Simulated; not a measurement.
Reactions of C$_{7}$H$_{14}$ (`CCC1CCCC1`).

Isolated molecules relaxed with PBE0-D4/def2-TZVP; ΔE leaves out vibrations. CCSD(T)/CBS is the MP2 limit (def2-TZVPP, def2-QZVPP) plus CCSD(T) − MP2 in def2-TZVPP, frozen cores. This one scheme is used for every species, atoms too. For atomizations the MP2-based limit and the directly extrapolated one differ by several kJ/mol either way, and by 10 to 25 for some Ge, Se and Sn compounds, so smaller differences from it don't rank the levels. No spin–orbit coupling; open shells (•) take unrestricted orbitals. Spin–orbit coupling would lower the free atoms: a little for C. Each species was taken in one conformer, which may not be the lowest.

Task: Order these by ΔE at CCSD(T)/CBS, lowest first. (Best estimate.)
A. `CCC1CCCC1` → 7 C• + 14 H•
B. `CCC1CCCC1` + H₂ → `CC1CCCC1` + CH₄
C. `CCC1CCCC1` + `C=CS` → `C=CSCC` + `C1CCCC1`

Result: B (-67.5 kJ/mol), C (+2.0 kJ/mol), A (+8591.4 kJ/mol).

Largest T1 diagnostic: 0.012, for `C=CS`.

Wall times of runs on species here: MP2/def2-QZVPP single point (4 runs), 6 to 34 s each. They ran on 2 to 4 threads of AMD EPYC 7R13 or Arm Neoverse V1, plus one NVIDIA H100 GPU for 3 of the runs. Shared hosts and GPUs; development build.
